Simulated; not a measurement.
`BC(B)(C)F` + `N[SiH]([SiH3])Cl` → `B[SiH](N)Cl` + `BC(C)(F)[SiH3]`  (redistribution)

Isolated molecules relaxed with PBE0-D4/def2-TZVP; ΔE leaves out vibrations. CCSD(T)/CBS is the MP2 limit (def2-TZVPP, def2-QZVPP) plus CCSD(T) − MP2 in def2-TZVPP, frozen cores. Functionals use def2-TZVPP. B3LYP here is the variant with VWN-RPA as its local correlation; programs differ in this. Each species was taken in one conformer, which may not be the lowest. Close contacts that the SMILES don't draw, and that count in the energies: Cl···B 2.18 Å in `B[SiH](N)Cl`.

```csv
species,B3LYP-D4 energy (Eh)
`BC(B)(C)F`,-230.02665
`N[SiH]([SiH3])Cl`,-1097.75983
`B[SiH](N)Cl`,-832.45876
`BC(C)(F)[SiH3]`,-495.31475
```

Work out ΔE.

ΔE = (-832.45876) + (-495.31475) − (-230.02665) − (-1097.75983) = 0.01297 Eh = +0.35 eV. CCSD(T)/CBS gives +0.40 eV.

Largest T1 diagnostic among the species: 0.013.

From PBE to PBE0 (25 % exact exchange), in def2-TZVPP and without D4, ΔE moves by +0.09 eV. In def2-TZVPP, CCSD(T) changes the Hartree–Fock value by −0.21 eV (the triples alone add −0.04 eV) and MP2 changes it by −0.19 eV.

Wall-clock times of runs on species here (9 to 13 atoms): PBE0-D4/def2-TZVPP single point (4 runs), 1.2 to 5.5 s each; CCSD(T)/def2-TZVPP single point (4 runs), 52 s to 2.7 min each. They ran on 2 to 4 threads of various AMD EPYC and Arm Neoverse processors (where recorded). Some hosts were shared with other jobs. The program was a development build.
